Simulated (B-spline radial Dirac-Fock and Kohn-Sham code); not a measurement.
**Elastic scattering of 11.6 keV electrons by neutral rutherfordium**

Level of theory: relativistic (Dirac) partial waves in the static field of the Dirac-Fock atom with Furness-McCarthy exchange, without polarisation or absorption potentials; a B-spline atomic structure program.

Input file task.json (cfg lists n, l and occupation; rrms is the nuclear radius in fm):

```json
{"items": [{
  "Z": 104,
  "q": 0,
  "cfg": [[1, 0, 2], [2, 0, 2], [2, 1, 6], [3, 0, 2], [3, 1, 6], [3, 2, 10], [4, 0, 2], [4, 1, 6], [4, 2, 10], [4, 3, 14], [5, 0, 2], [5, 1, 6], [5, 2, 10], [5, 3, 14], [6, 0, 2], [6, 1, 6], [6, 2, 2], [7, 0, 2]],
  "A": 267,
  "rrms": 5.9532,
  "do": "elastic",
  "energies": [[11600.0, 0]],
  "theta": [5, 10, 15, 20, 25, 30, 35, 40, 45, 50, 55, 60, 65, 70, 75, 80, 85, 90, 95, 100, 105, 110, 115, 120, 125, 130, 135, 140, 145, 150, 155, 160, 165, 170, 175]
}]}
```

Command: `python xray2_run.py task.json out`

```csv
θ (°),dσ/dΩ (a₀²/sr),Sherman function
5,25.5,0.000
10,3.44,-0.002
15,1.10,-0.003
20,0.485,0.005
25,0.248,0.021
30,0.145,0.033
35,0.0928,0.028
40,0.0639,-0.001
45,0.0468,-0.049
50,0.0363,-0.098
55,0.0294,-0.126
60,0.0248,-0.122
65,0.0212,-0.081
70,0.0183,-0.011
75,0.0157,0.079
80,0.0133,0.179
85,0.0110,0.278
90,0.00897,0.364
95,0.00718,0.418
100,0.00575,0.410
105,0.00475,0.304
110,0.00425,0.088
115,0.00426,-0.173
120,0.00479,-0.375
125,0.00581,-0.470
130,0.00726,-0.479
135,0.00905,-0.442
140,0.0111,-0.387
145,0.0133,-0.327
150,0.0155,-0.270
155,0.0176,-0.216
160,0.0195,-0.167
165,0.0210,-0.122
170,0.0222,-0.080
175,0.0230,-0.039
```

The total elastic cross section is 3.67 a₀², the first transport cross section 0.184 a₀² and the second, weighted with (3/2) sin²θ, 0.275 a₀². The mean deflection is ⟨1 − cos θ⟩ = 0.0502, and 1.5 % of the collisions scatter beyond 90°.

On this grid of angles the cross section has a minimum near 110°.

Values without a named source are computed, but for edge energies of neutral atoms, which are taken from tables.
